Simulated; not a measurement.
## Which isomer of BFH5NSi gives these data?

These gas-phase data were calculated for one isomer of BFH5NSi at B3LYP-D3(BJ)/6-311G** (harmonic, unscaled wavenumbers; equilibrium rotational constants with average atomic masses):

| Property | Result |
| --- | --- |
| rotational constants | 14.77, 3.398, 3.182 GHz |
| all wavenumbers above 1500 cm⁻¹ | 3562, 2655, 2575, 2305, 2271 |
| dipole moment | 1.61 D (PBE0/def2-TZVPD) |

Candidates:

(1) `BN[SiH2]F`, a singlet
(2) `FBN[SiH3]`, a singlet

Question: Assign the data to one candidate and say why.

Answer: Candidate (1). 2 modes lie between 2350 and 2900 cm⁻¹, one for each B–H bond, while (2) has 1.

The same quantities for all candidates:

|  | rotational constants (GHz) | wavenumbers above 1500 cm⁻¹ | dipole (D) | E above the lowest, B3LYP-D3(BJ)/6-311G** (kcal/mol) |
| --- | --- | --- | --- | --- |
| (1) | 14.77, 3.398, 3.182 | 3562, 2655, 2575, 2305, 2271 | 1.61 | 1.3 |
| (2) | 33.48, 2.33, 2.234 | 3553, 2648, 2269, 2234, 2229 | 1.73 | 0.0 |

Harmonic stretches to hydrogen usually lie a few per cent above observed fundamentals. Each candidate is one conformer. Programs: an electronic-structure code.

Time and hardware: 6 timed runs behind this (inputs of 9 atoms) took 5.1 to 66 s of wall time each (median 25 s), on 2 threads of Arm Neoverse V1. Launch command: `dft run input.yaml --threads 2 --pin off --max-ram 4350MiB --events-out events.jsonl --progress --plain --runs-dir runs`. The hosts were shared, so the times are rough. The program was a development build.
